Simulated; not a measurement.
Results of a calculation; reference values are marked as such.
Species: Gd4+. Configuration: [Xe] 4f6. Level of theory: scalar-relativistic Kohn-Sham, PBE, spin-unpolarised, spherical densities, finite nucleus; Fermi nuclear charge, rms radius 5.1569 fm (a radial shooting solver on a logarithmic mesh with Libxc functionals).

X-ray form factor f0, the Fourier transform of the density (f0(0) = 60):

sin(theta)/lambda (1/angstrom)  f0 (electrons)
0.05                                    59.418
0.1                                     57.760
0.15                                    55.264
0.2                                     52.246
0.25                                    49.015
0.3                                     45.817
0.4                                     40.056
0.5                                     35.339
0.6                                     31.461
0.8                                     25.367
1                                       21.011
1.25                                    17.501
1.5                                     15.208
2                                       11.596

Time and hardware: the run behind this took 0.19 s of wall time on one thread (processor not recorded).
